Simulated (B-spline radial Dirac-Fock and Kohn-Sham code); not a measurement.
# Electron momentum distribution of No⁸⁸⁺: Compton profiles

System: the No⁸⁸⁺ ion, [Ne] 3s2 3p2.

Method: the impulse approximation on Dirac-Fock densities. Computed with a radial finite-basis atomic code. pz is in atomic units of momentum; subshell profiles are per electron, for a selection of subshells; open shells are spread over both j values by their weights.

```
 pz   J total  J 1s1/2   J 2s1/2   J 3s1/2   J 3p3/2
  5    0.2552  0.00621    0.0212    0.0350    0.0291
  7    0.2353  0.00618    0.0201    0.0274    0.0277
 10    0.2016  0.00611    0.0181    0.0167    0.0236
 15    0.1513  0.00596    0.0140   0.00633    0.0135
 20    0.1173  0.00576   0.00994   0.00407   0.00571
 30   0.07654  0.00524   0.00399   0.00339   0.00169
 40   0.04856  0.00463   0.00140   0.00145   0.00158
 60   0.02016  0.00337  0.000534  0.000170  0.000643
100  0.005827  0.00159  0.000402  0.000112  6.10e-05
```

Q: What is the peak value J(0), and which subshell contributes most to it?

A: J(0) = 0.2792. The 3s1/2 subshell gives the largest part, 32 %.

Mean momentum ⟨p⟩ by subshell (a.u.): 1s1/2 138, 2s1/2 49.6, 2p1/2 63.4, 2p3/2 47.4, 3s1/2 26.0, 3p1/2 30.6, 3p3/2 26.0.
